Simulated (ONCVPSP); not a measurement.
# Plane-wave convergence, ONCV potential for Pa (Z = 91)

protactinium (Pa), optimised norm-conserving Vanderbilt (ONCV), made with ONCVPSP 4.0.1 (PBEsol, scalar-relativistic). Core [Xe] 4f14 5d10 6s2, reference 5f2 6p6 6d1 7s1.5 (charge +0.5). Waves: 7s: rc 3.45 bohr, ncon 5, nbas 8, qcut 1.9 1/bohr, 1 projector; 6p: rc 1.75 bohr, ncon 3, nbas 7, qcut 5.5 1/bohr, 1 projector; 6d: rc 3.50 bohr, ncon 3, nbas 8, qcut 4.3 1/bohr, 3 projectors, debl 1.4 Ha; 5f: rc 1.65 bohr, ncon 4, nbas 9, qcut 11.1 1/bohr, 2 projectors, debl 2.9 Ha. Local part: polynomial inside 1.45 bohr (lpopt 1, dvloc0 4 Ha). Core correction: Teter function, fcfact 5.5, rcfact 1.4.

Task: For each optimised wave give the share of its norm inside rc, the residual kinetic energy above qcut (Ha) and the cutoffs (Ha) for errors of 10, 1, 0.1 and 0.01 mHa per electron.

Result:

| wave | norm inside rc | residual KE | 10 mHa | 1 mHa | 0.1 mHa | 0.01 mHa |
| --- | --- | --- | --- | --- | --- | --- |
| 7s | 0.376 | 7.4e-04 | 1.1 | 1.8 | 10.4 | 13.7 |
| 6p | 0.464 | 1.4e-04 | 9.6 | 12.8 | 17.1 | 50.9 |
| 6d | 0.677 | 3.6e-09 | 3.3 | 4.6 | 5.8 | 6.8 |
| d projector 2 | 0.317 | 2.7e-06 | 4.3 | 6.2 | 7.1 | 8.2 |
| d projector 3 | 0.160 | 8.3e-06 | 5.2 | 6.4 | 8.3 | 9.6 |
| 5f | 0.631 | 1.1e-07 | 35.0 | 42.7 | 48.9 | 53.8 |
| f projector 2 | 0.104 | 6.7e-07 | 36.3 | 44.7 | 51.3 | 56.5 |

The occupied waves need 43 Ha and 49 Ha for 1 and 0.1 mHa. Note: ghosts flagged at negative energy: s at -113.4 eV; GHOST(+) flagged for s at 4.1 eV. A true bound ghost makes a file unfit for plane-wave use. 3 of 4 tests not solved or not reliable.

The ONCVPSP run behind this took 7.1 s (wall time) on one thread (processor not recorded).
